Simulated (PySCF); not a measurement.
Magnetic susceptibility: SMILES C1CO[SiH2]SCO1, C₃H₈O₂SSi

Cartesian coordinates in Å; atom numbers follow the order of the lines, from 1:
```xyz
15

C    -1.049   -0.773   -0.045
C     0.132   -1.612   -0.530
O     1.337   -1.079   -0.076
Si    1.772    0.471    0.088
S     0.505    1.556    1.472
C    -0.951    1.567    0.357
O    -0.898    0.532   -0.569
H    -1.992   -1.201   -0.401
H    -1.046   -0.749    1.050
H     0.051   -2.635   -0.151
H     0.134   -1.627   -1.626
H     1.765    1.230   -1.153
H     3.023    0.305    0.789
H    -1.847    1.528    0.986
H    -0.939    2.495   -0.215
```

Method used: GIAO B97-2/pcSseg-1 magnetisability, rotational g tensor and spin-rotation constants, non-relativistic, gas phase in PySCF. Geometry: GFN2-xTB.

(1) How diamagnetic is it, and how anisotropic?

(2) Split it along the inertial axes a, b, c into diamagnetic and paramagnetic parts about the centre of mass, with the quadrupole moment.

(3) And the rotational g tensor?

Results:

(1) Isotropic -1257 × 10⁻³⁰ J/T², or -75.7 × 10⁻⁶ cm³/mol; principal values -1370, -1242, -1158 × 10⁻³⁰ J/T², anisotropy 184 × 10⁻³⁰ J/T² (root of half the summed squared differences of the principal values). The susceptibility is in cgs units.

(2) 
| axis | χ (10⁻⁶ cm³/mol) | diamagnetic (10⁻⁶ cm³/mol) | paramagnetic (10⁻⁶ cm³/mol) | summed x² of all electrons (Å²) | quadrupole Θ (D Å) |
| --- | --- | --- | --- | --- | --- |
| a | -79.6 | -591.5 | 511.9 | 135.6 | -0.07 |
| b | -77.7 | -714.2 | 636.5 | 106.7 | +2.46 |
| c | -69.8 | -1027.8 | 958.0 | 32.7 | -2.39 |

Anisotropies 2χaa − χbb − χcc = -11.7 and 2χbb − χaa − χcc = -6.1 × 10⁻⁶ cm³/mol. Θ is traceless in Buckingham's convention.

(3) 
```
axis  rotational constant (GHz)        g  nuclear part  electronic part
   a                     2.5241  -0.0245        0.5825          -0.6070
   b                     1.9639  -0.0222        0.5650          -0.5872
   c                     1.2866  -0.0176        0.5614          -0.5791
```
Asymmetric top; isotopes 12C, 1H, 16O, 32S, 28Si; no vibrational averaging.

Timing: the PySCF run behind this (15 atoms in its input) took 35 s on one thread of Arm Neoverse V1, with a peak memory of 0.79 GiB. The host was shared with other jobs.
